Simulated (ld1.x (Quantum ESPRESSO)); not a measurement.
Building the PAW potential for cobalt (Co) (Wu–Cohen, fully relativistic).

ld1.x (Quantum ESPRESSO) 7.5 was run on this input:

```
&input
   title='Co', zed=27., rel=2, dft='WC', iswitch=3,
   config='[Ar] 3d7 4s2 4p0', rel_dist='average',
   nld=5, rlderiv=2.75, eminld=-3.0, emaxld=5.0, deld=0.02
 /
 &inputp
   pseudotype=3, lpaw=.true., tm=.true., lloc=-1, rcloc=2.05,
   nlcc=.true., new_core_ps=.true.,
   which_augfun='BESSEL', rmatch_augfun=1.20,
   file_pseudopw='Co.UPF', file_wfcaegen='ae.wfc', file_wfcncgen='nc.wfc', file_beta='beta', file_chi='chi', file_wfcusgen='us.wfc'
 /
6
4S  1  0   2.00   0.00  1.75  2.00  0.0
4S  1  0   0.00   0.75  1.75  2.00  0.0
4P  2  1   0.00   0.00  2.05  2.55  0.0
4P  2  1   0.00   0.65  2.05  2.55  0.0
3D  3  2   7.00   0.00  1.05  1.45  0.0
3D  3  2   0.00   0.10  1.05  1.45  0.0
 &test
   configts(1)='3d7 4s2 4p0'
 /
```

Command:

```bash
ld1.x < Co.in > Co.out
```

Output (shortened: banner, matrices, multipoles, cross overlaps and the repeated all-electron block are left out):

```
Program LD1 v.7.5
     --------------------------- All-electron run ----------------------------

     Co
     dirac relativistic calculation

     atomic number is 27.00
     dft =WC   lsd =0 sic =0 latt =0  beta=0.20 tr2=1.0E-14
     Exchange-correlation= WC
                           (   1   4  11   4   0   0   0)
     mesh =1193 r(mesh) =  99.89935 a.u. xmin = -7.00 dx = 0.01250
     1 Ry =  13.60569312 eV, c = 137.03599908

     n l j   nl                  e(Ry)          e(Ha)          e(eV)
     Spin orbit split results
     1 0 0.5 1S 1( 2.00)      -557.7907      -278.8954     -7589.1291
     2 0 0.5 2S 1( 2.00)       -66.0236       -33.0118      -898.2974
     2 1 0.5 2P 1( 2.00)       -57.3030       -28.6515      -779.6470
     2 1 1.5 2P 1( 4.00)       -56.2134       -28.1067      -764.8218
     3 0 0.5 3S 1( 2.00)        -7.5088        -3.7544      -102.1627
     3 1 0.5 3P 1( 2.00)        -4.9087        -2.4544       -66.7869
     3 1 1.5 3P 1( 4.00)        -4.7720        -2.3860       -64.9270
     3 2 1.5 3D 1( 2.80)        -0.6139        -0.3070        -8.3527
     3 2 2.5 3D 1( 4.20)        -0.5998        -0.2999        -8.1600
     4 0 0.5 4S 1( 2.00)        -0.4046        -0.2023        -5.5043
     4 1 0.5 4P 1( 0.00)        -0.0931        -0.0465        -1.2665
     4 1 1.5 4P 1( 0.00)        -0.0894        -0.0447        -1.2164
     Averaged results
     1 0     1S 1( 2.00)      -557.7907      -278.8954     -7589.1291
     2 0     2S 1( 2.00)       -66.0236       -33.0118      -898.2974
     2 1     2P 1( 6.00)       -56.5766       -28.2883      -769.7635
     3 0     3S 1( 2.00)        -7.5088        -3.7544      -102.1627
     3 1     3P 1( 6.00)        -4.8176        -2.4088       -65.5470
     3 2     3D 1( 7.00)        -0.6054        -0.3027        -8.2371
     4 0     4S 1( 2.00)        -0.4046        -0.2023        -5.5043
     4 1     4P 1( 0.00)        -0.0906        -0.0453        -1.2331

     final scf error:  7.7E-15 reached in  27 iterations

     Etot =   -2785.514753 Ry,   -1392.757376 Ha,  -37898.858914 eV

     Ekin =    2827.332759 Ry,    1413.666379 Ha,   38467.821872 eV
     Encl =   -6680.403231 Ry,   -3340.201615 Ha,  -90891.516293 eV
     Eh   =    1185.409151 Ry,     592.704575 Ha,   16128.313129 eV
     Exc  =    -117.853431 Ry,     -58.926716 Ha,   -1603.477622 eV

     normalization and overlap integrals

     s(1S/1S) =  1.000000  <r> =   0.0562  <r2> =    0.0042  r(max) =   0.0366
     s(2S/2S) =  1.000000  <r> =   0.2554  <r2> =    0.0771  r(max) =   0.2131
     s(2P/2P) =  1.000000  <r> =   0.2229  <r2> =    0.0611  r(max) =   0.1702
     s(2P/2P) =  1.000000  <r> =   0.2260  <r2> =    0.0627  r(max) =   0.1723
     s(3S/3S) =  1.000000  <r> =   0.7739  <r2> =    0.6922  r(max) =   0.6648
     s(3P/3P) =  1.000000  <r> =   0.8096  <r2> =    0.7745  r(max) =   0.6731
     s(3P/3P) =  1.000000  <r> =   0.8195  <r2> =    0.7935  r(max) =   0.6816
     s(3D/3D) =  1.000000  <r> =   1.0672  <r2> =    1.5441  r(max) =   0.6648
     s(3D/3D) =  1.000000  <r> =   1.0747  <r2> =    1.5678  r(max) =   0.6648
     s(4S/4S) =  1.000000  <r> =   2.8691  <r2> =    9.6069  r(max) =   2.3202
     s(4P/4P) =  1.000000  <r> =   4.3295  <r2> =   22.8751  r(max) =   3.1714
     s(4P/4P) =  1.000000  <r> =   4.3965  <r2> =   23.5940  r(max) =   3.2113

     ------------------------ End of All-electron run ------------------------

     --------------------- Generating PAW atomic setup --------------------

      Generating local potential from pseudized AE potential:
      Matching radius rcloc =   2.0500

      Local pseudo, rcloc= 2.073 Estimated cut-off energy=     5.68 Ry

      Computing core charge for nlcc:

       r > 0.44 : true rho core
      Core charge pseudized with two Bessel functions
      Integrated core pseudo-charge :  11.61

     Fully relativistic calculation: |psi|^2

     Wfc 4S LC norm =  0.99996720 SC norm =  0.00003064 missing  0.00000216
     Speed at rcutus      0.603 a.u.,  v/c =  0.004401,  (v/c)^2 =  0.00001937

     Wfc 4P LC norm =  0.99998551 SC norm =  0.00001431 missing  0.00000017
     Speed at rcutus      0.404 a.u.,  v/c =  0.002950,  (v/c)^2 =  0.00000870

     Wfc 4P LC norm =  0.99998594 SC norm =  0.00001082 missing  0.00000324
     Speed at rcutus      0.399 a.u.,  v/c =  0.002911,  (v/c)^2 =  0.00000847

     Wfc 3D LC norm =  0.99978607 SC norm =  0.00021392 missing  0.00000001
     Speed at rcutus      0.875 a.u.,  v/c =  0.006384,  (v/c)^2 =  0.00004076

     Wfc 3D LC norm =  0.99978802 SC norm =  0.00021153 missing  0.00000044
     Speed at rcutus      0.881 a.u.,  v/c =  0.006428,  (v/c)^2 =  0.00004131
      Wfc-us  4S rcutus= 2.022  Estimated cut-off energy=    10.41 Ry
      Wfc-us  4S rcutus= 2.022  Estimated cut-off energy=    12.06 Ry
      Wfc-us  4P rcutus= 2.532  Estimated cut-off energy=    11.30 Ry
      Wfc-us  4P rcutus= 2.532  Estimated cut-off energy=    11.28 Ry
      Wfc-us  4P rcutus= 2.532  Estimated cut-off energy=    12.50 Ry
      Wfc-us  4P rcutus= 2.532  Estimated cut-off energy=    12.45 Ry
      Wfc-us  3D rcutus= 1.461  Estimated cut-off energy=    54.40 Ry
      Wfc-us  3D rcutus= 1.461  Estimated cut-off energy=    54.37 Ry
      Wfc-us  3D rcutus= 1.461  Estimated cut-off energy=    62.65 Ry
      Wfc-us  3D rcutus= 1.461  Estimated cut-off energy=    62.23 Ry

     Required augmentation: BESSEL   radius:    1.200000
     Suggested rho cutoff for augmentation:  67.67 Ry

     Estimated PAW energy = -160.683112 Ryd

     ------------------- End of pseudopotential generation -------------------

     Computing logarithmic derivative in   2.74679
     Computing logarithmic derivative in   2.74679
     Computing the partial wave expansion
     R is outside the sphere for l=    0 j= 0.50
     R is outside the sphere for l=    0 j= 0.50
     R is outside the sphere for l=    1 j= 0.50
     R is outside the sphere for l=    1 j= 0.50
     R is outside the sphere for l=    1 j= 1.50
     R is outside the sphere for l=    1 j= 1.50
     R is outside the sphere for l=    2 j= 1.50
     R is outside the sphere for l=    2 j= 1.50
     R is outside the sphere for l=    2 j= 2.50
     R is outside the sphere for l=    2 j= 2.50

     ---------------------- Testing the pseudopotential ----------------------

     Co
     dirac relativistic calculation

     atomic number is 27.00   valence charge is  9.00
     dft = SLA  PW   WCX  PBC   lsd =0 sic =0 latt =0  beta=0.20 tr2=1.0E-14
     mesh =1193 r(mesh) =  99.89935 xmin = -7.00 dx = 0.01250

     n l  j  nl             e AE (Ry)       e PS (Ry)    De AE-PS (Ry)
     3 2 1.5 3D   1( 2.80)       -0.61391       -0.61391       -0.00000
     3 2 2.5 3D   1( 4.20)       -0.59975       -0.59975       -0.00000
     1 0 0.5 4S   1( 2.00)       -0.40456       -0.40456        0.00000
     2 1 0.5 4P   1( 0.00)       -0.09309       -0.09309       -0.00000
     2 1 1.5 4P   1( 0.00)       -0.08940       -0.08940       -0.00000

     eps = 1.2E-16  iter =  6

     Etot =   -2785.514753 Ry,   -1392.757376 Ha,  -37898.858914 eV
     Etotps =  -160.683115 Ry,     -80.341557 Ha,   -2186.205147 eV

     Ekin =     117.022431 Ry,      58.511216 Ha,    1592.171290 eV
     Encl =    -215.645837 Ry,    -107.822918 Ha,   -2934.011075 eV
     Ehrt =      55.793734 Ry,      27.896867 Ha,     759.112428 eV
     Ecxc =    -117.853444 Ry,     -58.926722 Ha,   -1603.477789 eV
     (Ecc =     -28.836711 Ry,     -14.418356 Ha,    -392.343443 eV)

     ---------------------- End of pseudopotential test ----------------------
```

Generation and configuration tests took about 2.4 s on one core of a shared server CPU.
